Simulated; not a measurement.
`BN[SiH2]C` + CH₃NH₂ → `BN[SiH2]NC` + CH₄  (ligand exchange at the Si–C bond)

Isolated molecules relaxed with PBE0-D4/def2-TZVP; ΔE leaves out vibrations. CBS: MP2 limit from def2 TZ/QZ plus the TZ coupled-cluster correction, frozen cores. This one scheme is used for every species. Functionals use def2-TZVPP. B3LYP here is the variant with VWN-RPA as its local correlation; programs differ in this. One conformer a species, not always the lowest.

`BN[SiH2]C`:

Z-matrix (Å, degrees):
```
Si
N 1 1.750
C 1 1.864 2 111.8
H 1 1.489 2 108.3 3 -120.2
H 1 1.483 2 106.7 3 121.6
B 2 1.397 1 126.8 3 -107.1
H 2 1.011 1 116.6 3 72.0
H 3 1.093 1 110.5 2 -178.9
H 3 1.092 1 110.8 2 61.1
H 3 1.093 1 111.1 2 -59.1
H 6 1.199 2 119.8 1 179.0
H 6 1.198 2 119.0 1 -0.9
```

CH₃NH₂:

Z-matrix (Å, degrees):
```
C
N 1 1.453
H 1 1.092 2 109.4
H 1 1.100 2 115.4 3 -121.6
H 1 1.092 2 109.4 3 116.8
H 2 1.012 1 110.6 3 62.6
H 2 1.012 1 110.6 3 -179.3
```

`BN[SiH2]NC`:

Z-matrix (Å, degrees):
```
Si
N 1 1.750
N 1 1.704 2 115.3
H 1 1.486 2 108.9 3 117.8
H 1 1.482 2 103.8 3 -121.1
B 2 1.398 1 126.9 3 111.2
H 2 1.012 1 116.6 3 -67.0
C 3 1.446 1 124.8 2 -64.4
H 3 1.006 1 119.2 2 101.5
H 6 1.198 2 119.0 1 1.0
H 6 1.199 2 119.9 1 -178.8
H 8 1.097 3 113.2 1 98.3
H 8 1.094 3 111.4 1 -139.6
H 8 1.093 3 109.6 1 -21.3
```

CH₄:

Cartesian coordinates in Å:
```
C 0.000 0.000 0.000
H 0.882 -0.567 0.295
H -0.732 -0.673 -0.447
H 0.284 0.762 -0.726
H -0.434 0.478 0.878
```

| level | ΔE (kcal/mol) |
| --- | --- |
| B3LYP | -15.8 |
| HF/def2-QZVPP | -16.7 |

Question: What does CCSD(T)/CBS give? (An estimate is asked.)

Answer: the program gave: -16.2 kcal/mol. The listed levels differ from it by 0.4, -0.5 kcal/mol.

Largest T1 diagnostic among the species: 0.012.

The D4 term adds −1.1 kcal/mol with B3LYP and −0.6 kcal/mol with PBE0; it sums over pairs of atoms, weighted by their polarisabilities, and B3LYP, whose exchange is more repulsive, gets the larger term.

CCSD(T)/CBS has its own doubt, a few kJ/mol and more with outer-core shells, so smaller differences from it don't rank the levels.

Wall-clock times of runs on species here (5 to 14 atoms): PBE0-D4/def2-TZVPP single point (4 runs), 0.25 to 5 s each on 2 to 4 threads; CCSD(T)/def2-QZVPP single point (2 runs), 4.8 to 17 s each on 2 threads, plus one NVIDIA H100 GPU for one of the runs; MP2/def2-QZVPP single point (2 runs), 4.9 to 32 s each on 2 to 4 threads; PBE0-D4/def2-TZVP vibrational analysis (3 runs), 1.7 s to 3.8 min each on 2 threads. The processor was Arm Neoverse V2 (where recorded). Some hosts and some GPUs were shared, and the program was a development build.
